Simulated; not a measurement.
All-electron atom: B V in 1s1.

All-electron calculation, non-relativistic Kohn-Sham, r2SCAN, spin-polarised, spherical densities, point nucleus; open shells are filled with parallel spins first; meta-GGA in the generalised Kohn-Sham scheme. Program: a radial shooting solver on a logarithmic mesh with Libxc functionals.

Energy parts (hartree):
total: -12.50015
kinetic: 12.50015
electron-nucleus: -24.99999
Hartree: 1.56052
exchange-correlation: -1.56083

Orbitals (lengths in bohr, moments of r in powers of bohr):
1s up: occ. 1; eigenvalue (hartree) -11.46759; <r^2> 0.1207; <r^4> 0.03671

The highest occupied level is 1s up at -312.05 eV. For comparison, the ionisation energy in NIST's Atomic Spectra Database is 340.23 eV (theoretical). In exact Kohn-Sham theory the highest level is minus the ionisation energy, but local and semilocal functionals leave it too shallow, through self-interaction and a potential that decays too fast; potentials with the right tail come closer. The electron density at the nucleus is 39.97 e/bohr^3. Spin moment in Bohr magnetons: 1. Summed over all electrons, <r^2> = 0.1207 bohr^2, which gives a Langevin (diamagnetic) susceptibility term of -0.0956 x 10^-6 cm^3/mol. The spin density at the nucleus is 39.97 e/bohr^3 (1s 39.97), a Fermi contact field of 2.1e+03 T.

The run behind this took 0.02 s of wall time on one thread (processor not recorded).
